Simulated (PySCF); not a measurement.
# Löwdin shares of the frontier orbitals

Compound: C7H10N2Si.
Cartesian coordinates in Å at the PBE0-D3(BJ)/def2-SVP level; atoms count from 1:
```xyz
20
C7H10N2Si angstrom
C      3.4613   -0.0628    0.5656
C      2.2543    0.4096    0.2370
C      1.0189   -0.3902    0.2672
N      1.1666   -1.6679    0.6422
N      0.1369   -2.4668    0.7007
C     -1.0692   -2.0131    0.3830
C     -1.3352   -0.6980   -0.0195
C     -2.7416   -0.3015   -0.3532
C     -0.2350    0.1684   -0.0810
Si    -0.3686    1.9887   -0.5876
H      3.5736   -1.1031    0.8804
H      4.3462    0.5759    0.5244
H      2.1595    1.4541   -0.0766
H     -1.8791   -2.7466    0.4556
H     -3.0978    0.5082    0.3020
H     -2.8220    0.0622   -1.3889
H     -3.4246   -1.1543   -0.2394
H     -1.7847    2.3487   -0.8773
H      0.4496    2.2445   -1.8107
H      0.1328    2.8639    0.5138
```

Computed, not measured: TDDFT CAM-B3LYP/def2-SVPD, vertical, gas phase, core orbitals frozen in the response (PySCF).

Frontier orbitals with the atoms that hold most of them (Löwdin shares over 4%, at most four atoms; ? is withheld):

| orbital | ε (eV) | atoms |
| --- | --- | --- |
| LUMO+2 | 0.85 | Si10 36%, C8 11%, H19 6%, H20 6% |
| LUMO+1 | -0.53 | N4 21%, C7 18%, N5 14%, C3 9% |
| LUMO | -0.66 | C9 18%, C1 12%, C3 12%, C6 11% |
| HOMO | -8.01 | ? |
| HOMO-1 | -8.44 | ? |
| HOMO-2 | -9.67 | C7 24%, C9 21%, N4 13%, N5 8% |
| HOMO-3 | -10.51 | N4 28%, N5 24%, C6 8%, C3 7% |

Task: Give the leading atoms of the HOMO.

Result: N5 (bonded to C and N) 37%; N4 (bonded to C and N) 36%; C6 (bonded to C, N and H) 8%; C3 (bonded to 2 C and N) 7%. By element: nitrogen 73%, carbon 15% or more.

Task: Give the leading atoms of the HOMO-1.

Result: C1 (bonded to C and 2 H) 24%; C2 (bonded to 2 C and H) 20%; C6 (bonded to C, N and H) 12%; C3 (bonded to 2 C and N) 10%.

Task: The HOMO–LUMO gap is 7.35 eV. Where does the response calculation put the lowest singlet, and from which orbitals?

Result: S1 is at 3.49 eV (f = 0.0043), 3.86 eV below the gap, made of HOMO→LUMO+1 (76%), HOMO→LUMO (20%). Its leading pair isn't HOMO and LUMO; the energies of that pair differ by 7.49 eV. Without the coupling terms of the response equations the lowest excitation would equal the gap.

Task: Give energy, strength and leading configuration of S1, S2, S3, S4, S6 and S8, and follow the Löwdin shares of the leading atoms from the occupied to the empty orbital.

Result: 
- S1 (3.49 eV, f 0.0043), HOMO→LUMO+1 (76%): N5 37% → 14%, N4 36% → 21%, C7 at most 8% → 18%
- S2 (3.77 eV, f 0.0000), HOMO→LUMO (75%): N5 37% → at most 12%, N4 36% → at most 12%, C9 at most 8% → 18%, C1 at most 8% → 12%
- S3 (4.90 eV, f 0.020), HOMO-1→LUMO+1 (71%): C1 24% → at most 9%, C2 20% → at most 9%, N4 at most 11% → 21%, C7 at most 11% → 18%
- S4 (5.20 eV, f 0.354), HOMO-1→LUMO (81%): C1 24% → 12%, C2 20% → at most 12%, C9 at most 11% → 18%
- S6 (6.11 eV, f 0.207), HOMO-2→LUMO (70%): C7 24% → at most 12%, C9 21% → 18%, C1 at most 8% → 12%
- S8 (6.41 eV, f 0.320), HOMO-2→LUMO+1 (78%): C7 24% → 18%, C9 21% → at most 9%, N4 13% → 21%

One conformer stands for the species.

Timing: the TDDFT CAM-B3LYP/def2-SVPD run behind this (20 atoms in its input) took 6.4 min of wall time on one thread of Arm Neoverse V2, with a peak memory of 1.5 GiB. The host was shared, so the time is rough.
